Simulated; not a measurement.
Kinetic energies: the exact non-interacting value of the Kohn-Sham orbitals and orbital-free approximations, in hartree. Species: Fr+ [Rn]; As3+ [Ar] 3d10 4s2; Cd+ [Kr] 4d10 5s1; Au+ [Xe] 4f14 5d10; I43+ [Ne]. Method: non-relativistic Kohn-Sham, exchange-only PBE, spin-polarised, spherical densities, point nucleus; computed with a radial shooting solver on a logarithmic mesh with Libxc functionals. Every spin shell is full or empty, so the densities are truly spherical. Functionals are evaluated on that one density, not self-consistently.

[
 {"functional": "exact", "Fr+": "22474.2", "As3+": "2231.98", "Cd+": "5464.23", "Au+": "17864.1", "I43+": "5167.82"},
 {"functional": "Thomas-Fermi", "Fr+": "21468", "As3+": "2095.8", "Cd+": "5171.8", "Au+": "17034", "I43+": "4857.8"},
 {"functional": "von Weizsacker", "Fr+": "7733.5", "As3+": "1067.8", "Cd+": "2301.4", "Au+": "6351.8", "I43+": "2879.9"},
 {"functional": "TF + vW", "Fr+": "29201", "As3+": "3163.6", "Cd+": "7473.2", "Au+": "23386", "I43+": "7737.7"},
 {"functional": "TF + vW/9", "Fr+": "22327", "As3+": "2214.4", "Cd+": "5427.5", "Au+": "17740", "I43+": "5177.8"},
 {"functional": "TF + vW/5", "Fr+": "23015", "As3+": "2309.3", "Cd+": "5632.1", "Au+": "18304", "I43+": "5433.8"},
 {"functional": "LC94", "Fr+": "22483", "As3+": "2231.4", "Cd+": "5468.4", "Au+": "17866", "I43+": "5210.8"},
 {"functional": "revAPBEK", "Fr+": "22517", "As3+": "2238.3", "Cd+": "5481.4", "Au+": "17895", "I43+": "5230.2"},
 {"functional": "Thakkar", "Fr+": "22297", "As3+": "2220.6", "Cd+": "5434.2", "Au+": "17724", "I43+": "5192.0"},
 {"functional": "Pearson", "Fr+": "22295", "As3+": "2205.8", "Cd+": "5413.7", "Au+": "17712", "I43+": "5130.1"},
 {"functional": "LKT", "Fr+": "25941", "As3+": "2735.8", "Cd+": "6529.5", "Au+": "20718", "I43+": "6650.3"},
 {"functional": "PG1", "Fr+": "25175", "As3+": "2630.6", "Cd+": "6301.8", "Au+": "20089", "I43+": "6381.3"},
 {"functional": "DePristo-Kress", "Fr+": "22433", "As3+": "2229.1", "Cd+": "5459.8", "Au+": "17827", "I43+": "5212.6"}
]

Timing: 5 timed runs behind this needed 0.09 to 0.32 s of wall time each (median 0.23 s), on one thread (processor not recorded).
